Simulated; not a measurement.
Np I, 93 electrons, occupied as [Rn] 5f4 6d1 7s2 (the NIST ground configuration). Method: scalar-relativistic Kohn-Sham, r2SCAN, spin-unpolarised, spherical densities, finite nucleus; meta-GGA in the generalised Kohn-Sham scheme; Fermi nuclear charge, rms radius 5.7436 fm; computed with a radial shooting solver on a logarithmic mesh with Libxc functionals.

Local quantities along the radius. ELF = 1/(1 + alpha^2) is the electron localisation function; alpha = (tau - tau_W)/tau_unif compares the Pauli kinetic energy density with that of the uniform gas; r v_xc is r times the local exchange-correlation potential (hartree bohr, multiplicative part alone). tau is taken from the large components.

| r (bohr) | ELF | alpha | r v_xc |
|---|---|---|---|
| 0.001197 | 0.999 | 0.02282 | -0.2031 |
| 0.001648 | 0.999 | 0.02767 | -0.2443 |
| 0.002269 | 0.999 | 0.03557 | -0.2953 |
| 0.003125 | 0.998 | 0.04932 | -0.3563 |
| 0.004304 | 0.994 | 0.07545 | -0.4265 |
| 0.005927 | 0.983 | 0.1307 | -0.5048 |
| 0.008228 | 0.934 | 0.2662 | -0.5934 |
| 0.01133 | 0.738 | 0.5957 | -0.6308 |
| 0.0156 | 0.412 | 1.196 | -0.5631 |
| 0.02149 | 0.359 | 1.337 | -0.6962 |
| 0.02959 | 0.606 | 0.8056 | -0.9066 |
| 0.04075 | 0.745 | 0.5851 | -1.062 |
| 0.05612 | 0.551 | 0.9025 | -1.058 |
| 0.07729 | 0.355 | 1.347 | -0.9915 |
| 0.1064 | 0.638 | 0.7528 | -1.443 |
| 0.1466 | 0.626 | 0.7732 | -1.468 |
| 0.2019 | 0.306 | 1.508 | -1.156 |
| 0.278 | 0.664 | 0.7115 | -1.792 |
| 0.3828 | 0.611 | 0.7976 | -1.680 |
| 0.5272 | 0.313 | 1.483 | -1.390 |
| 0.726 | 0.642 | 0.7467 | -1.616 |
| 0.9998 | 0.446 | 1.113 | -1.385 |
| 1.388 | 0.454 | 1.096 | -1.341 |
| 1.911 | 0.532 | 0.9384 | -1.230 |
| 2.632 | 0.227 | 1.847 | -0.8810 |
| 3.625 | 0.280 | 1.605 | -0.9280 |
| 4.992 | 0.538 | 0.9270 | -0.8360 |
| 6.874 | 0.269 | 1.648 | -0.2306 |
| 9.467 | 0.009 | 10.41 | -0.1741 |
| 13.04 | 0.000 | 177.9 | -0.05447 |

On this mesh the ELF has minima near r = 0.018, 0.077, 0.20, 0.53, 1.2, 3.1 bohr, which separate the shells, and maxima near 0.041 (0.74), 0.12 (0.71), 0.33 (0.72), 0.73 (0.64), 1.6 (0.55), 5.0 (0.54).

Timing: the run behind this took 0.16 s (wall time) on one thread of Arm Neoverse V2. The host was shared with other jobs, which can slow a run.
